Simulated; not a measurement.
## Telling isomers of C3H9Si apart by their spectra

These gas-phase data were calculated for one isomer of C3H9Si at PBE0-D3(BJ)/def2-SVP (harmonic, unscaled wavenumbers; equilibrium rotational constants with average atomic masses):

```
rotational constants            : 9.317, 3.419, 2.857 GHz
all wavenumbers above 1500 cm⁻¹ : 3168, 3147, 3144, 3132, 3113, 3060, 3048, 3045, 2171
dipole moment                   : 0.94 D (PBE0/def2-TZVPD)
```

Candidates:

(1) `C[Si](C)C`, a doublet
(2) `CC[SiH]C`, a doublet

**Question.** Which structure fits?

**Answer.** Candidate (2). The band at 2171 cm⁻¹ lies where the Si–H stretch is expected; (1) has no mode between 2000 and 2380 cm⁻¹.

The same quantities for all candidates:

```tsv
	rotational constants (GHz)	wavenumbers above 1500 cm⁻¹	dipole (D)	E above the lowest, PBE0-D3(BJ)/def2-SVP (kcal/mol)
(1)	5.445, 5.445, 3.098	3166, 3166, 3166, 3139, 3139, 3139, 3041, 3040, 3040	0.71	0.0
(2)	9.317, 3.419, 2.857	3168, 3147, 3144, 3132, 3113, 3060, 3048, 3045, 2171	0.94	10.3
```

Harmonic stretches to hydrogen usually lie a few per cent above observed fundamentals. Each candidate is one conformer. Open shells are spin-unrestricted. Programs: an electronic-structure code.

Time and hardware: 6 timed runs behind this (inputs of 13 atoms) took 9.9 s to 2.7 min of wall time each (median 26 s), on 2 threads of Arm Neoverse V2. Launch command: `dft run input.yaml --threads 2 --pin off --max-ram 4350MiB --events-out events.jsonl --progress --plain --runs-dir runs`. The hosts were shared, and the program was a development build.
